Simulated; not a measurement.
Reactions of CH4BNSe (`C=NB[SeH]`).

Isolated molecules relaxed with PBE0-D4/def2-TZVP; ΔE leaves out vibrations. CCSD(T)/CBS is the MP2 limit (def2-TZVPP, def2-QZVPP) plus CCSD(T) − MP2 in def2-TZVPP, frozen cores. This one scheme is used for every species. Functionals use def2-TZVPP. Elements past krypton have def2 core potentials. For Ge, I, Se outer-core shells are correlated without core-valence functions, which leaves a few kJ/mol of doubt a bond. Scalar relativity is left out up to krypton. Each species was taken in one conformer, which may not be the lowest.

| reaction | ωB97X-V (kcal/mol) |
| --- | --- |
| `C=NB[SeH]` + `C=C` → `C=CB[SeH]` + `C=N` | 14.4 |
| `C=NB[SeH]` + `C#C` → `C#CBN=C` + H₂Se | 3.0 |
| `C=NB[SeH]` + HI → `C=NBI` + H₂Se | -1.3 |
| `C=NB[SeH]` + H–F → `FB[SeH]` + `C=N` | -11.1 |
| `C=NB[SeH]` + `[CH2]1[CH2][GeH2]1` → `[SeH][CH]1[CH2][GeH2]1` + `BN=C` | 23.1 |
| `C=NB[SeH]` + `[Cl][GeH2][Cl]` → `[Cl][GeH]([Cl])[SeH]` + `BN=C` | -0.8 |
| `C=NB[SeH]` + `OCO` → `OCOB[SeH]` + `C=N` | -6.3 |
| `C=NB[SeH]` + `N=C(O)[SiH3]` → `N=C(O)[SiH2][SeH]` + `BN=C` | 2.2 |
| `C=NB[SeH]` + H₂ → `B[SeH]` + `C=N` | 14.7 |
| `C=NB[SeH]` + `CO[SiH2]F` → `F[SiH2]OC[SeH]` + `BN=C` | 22.6 |

Question: Give the CCSD(T)/CBS values in the same order. (Estimate.)

Answer: The calculation gave: 13.5, 3.7, -1.8, -9.5, 23.1, -0.8, -6.7, 2.1, 14.5, 23.1 kcal/mol.

Largest T1 diagnostic: 0.016, for `BN=C`.

Wall-clock times of runs on species here (2 to 10 atoms): PBE0-D4/def2-TZVPP single point (24 runs), 0.05 to 5.5 s each; PBE0-D4/def2-TZVP vibrational analysis (20 runs), 0.15 s to 3.9 min each. They ran on 2 to 4 threads of various AMD EPYC, Arm Neoverse and Intel Xeon processors (where recorded). Some hosts were shared, so the times are rough. The program was a development build.
